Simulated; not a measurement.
Results of a calculation; reference values are marked as such.
Fr II, configuration [Rn] (the NIST ground configuration).

Level of theory: Dirac Kohn-Sham, PBE, spin-unpolarised, spherical densities, finite nucleus; Fermi nuclear charge, rms radius 5.6951 fm (a radial shooting solver on a logarithmic mesh with Libxc functionals).

Energy parts (eV):
| part | energy |
|---|---|
| total | -661733.07 |
| kinetic | 787770.12 |
| electron-nucleus | -1688182.57 |
| Hartree | 250454.83 |
| exchange-correlation | -11775.45 |

Orbitals (lengths in bohr, moments of r in powers of bohr):
orbital	occ.	eigenvalue (eV)	<r^2>
1s1/2	2	-101105.9	0.0003058
2s1/2	2	-18483.38	0.004546
2p1/2	2	-17801.96	0.003165
2p3/2	4	-14893.21	0.004337
3s1/2	2	-4562.416	0.02940
3p1/2	2	-4250.513	0.02654
3p3/2	4	-3590.518	0.03276
3d3/2	4	-3082.026	0.02477
3d5/2	6	-2944.473	0.02644
4s1/2	2	-1107.455	0.1385
4p1/2	2	-968.9347	0.1392
4p3/2	4	-801.9833	0.1684
4d3/2	4	-577.3155	0.1710
4d5/2	6	-546.2472	0.1807
4f5/2	6	-252.5764	0.1839
4f7/2	8	-244.9575	0.1891
5s1/2	2	-225.7928	0.6307
5p1/2	2	-174.8757	0.7004
5p3/2	4	-139.1227	0.8544
5d3/2	4	-65.5020	1.180
5d5/2	6	-60.5383	1.258
6s1/2	2	-33.4827	3.494
6p1/2	2	-20.7862	4.726
6p3/2	4	-16.1770	6.110

The highest occupied level is 6p3/2 at -16.177 eV. For comparison, the ionisation energy in NIST's Atomic Spectra Database is 22 eV (semi-empirical). In exact Kohn-Sham theory the highest level is minus the ionisation energy, but local and semilocal functionals leave it too shallow, through self-interaction and a potential that decays too fast; potentials with the right tail come closer.

Time and hardware: the calculation behind this needed 0.13 s of wall time on one thread (processor not recorded).
